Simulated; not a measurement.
Results of a calculation; reference values are marked as such.
Mt X, 100 electrons, occupied as [Hg] 5f14 6p5 6d1 (not the ground configuration).

Code: a radial shooting solver on a logarithmic mesh with Libxc functionals. Model: scalar-relativistic Kohn-Sham, PBE, spin-polarised, spherical densities, finite nucleus; open shells are filled with parallel spins first (spin-orbit coupling, left out, can overturn this in heavy ions); Fermi nuclear charge, rms radius 6.02 fm (estimated from 0.836 A^(1/3) + 0.57 fm).

Energy parts (eV):
part                       energy
total                 -1185573.24
kinetic                1533554.38
electron-nucleus      -3114789.90
Hartree                 413161.33
exchange-correlation    -17499.05

Orbitals (lengths in bohr, moments of r in powers of bohr; r(90%) holds 90 % of the orbital's charge):
orbital  occ.  eigenvalue (eV)  r(90%)      <r^2>   <1/r>
1s up       1        -178601.9  0.0196  0.0001548   174.5
1s down     1        -178601.8  0.0196  0.0001548   174.5
2s up       1        -35974.36  0.0685   0.002259   41.22
2s down     1        -35974.26  0.0685   0.002259   41.22
2p up       3        -27585.61  0.0708   0.002286   30.22
2p down     3        -27585.49  0.0708   0.002286   30.22
3s up       1        -9657.615   0.167    0.01464   14.80
3s down     1        -9657.548   0.167    0.01464   14.79
3p up       3        -7409.677   0.182    0.01721   11.81
3p down     3        -7409.608   0.182    0.01721   11.81
3d up       5        -5962.454   0.173    0.01464   10.68
3d down     5        -5962.368   0.173    0.01464   10.68
4s up       1        -2802.922   0.344    0.06554   6.478
4s down     1        -2802.803   0.344    0.06554   6.478
4p up       3        -2074.529   0.386    0.08169   5.346
4p down     3        -2074.414   0.386    0.08168   5.346
4d up       5        -1523.304   0.408    0.08809   4.793
4d down     5        -1523.175   0.407    0.08808   4.793
4f up       7        -999.7162   0.402    0.08035   4.440
4f down     7        -999.5946   0.402    0.08034   4.440
5s up       1        -798.0379   0.673     0.2559   3.055
5s down     1        -797.7758   0.673     0.2559   3.055
5p up       3        -557.7354   0.779     0.3400   2.524
5p down     3        -557.5054   0.779     0.3399   2.524
5d up       5        -359.8452   0.900     0.4408   2.148
5d down     5        -359.5607   0.898     0.4399   2.150
6s up       1        -238.2612    1.37      1.068   1.384
6s down     1        -236.9064    1.37      1.061   1.390
5f up       7        -177.7130    1.15     0.6707   1.703
5f down     7        -177.0964    1.14     0.6647   1.709
6p up       3        -172.9113    1.66      1.556   1.107
6p down     2        -171.0017    1.66      1.552   1.111
6d up       1        -117.9317    2.08      2.409  0.8717
6d down     0        -115.9277    2.09      2.423  0.8694

The highest occupied level is 6d up at -117.93 eV. The spin density at the nucleus is -115.0 e/bohr^3 (1s -10.2, 2s -0.1, 3s 5.7, 4s 4.0, 5s 5.4, 6s -119.9). Spin moment in Bohr magnetons: 2. The electron density at the nucleus is 3.075e+07 e/bohr^3 (large components only). The density falls to 0.001 e/bohr^3 at r = 2.64 bohr. Summed over all electrons, <r^2> = 31.54 bohr^2, which gives a Langevin (diamagnetic) susceptibility term of -25 x 10^-6 cm^3/mol.

Run time: the calculation behind this took 0.37 s of wall time on one thread (processor not recorded).
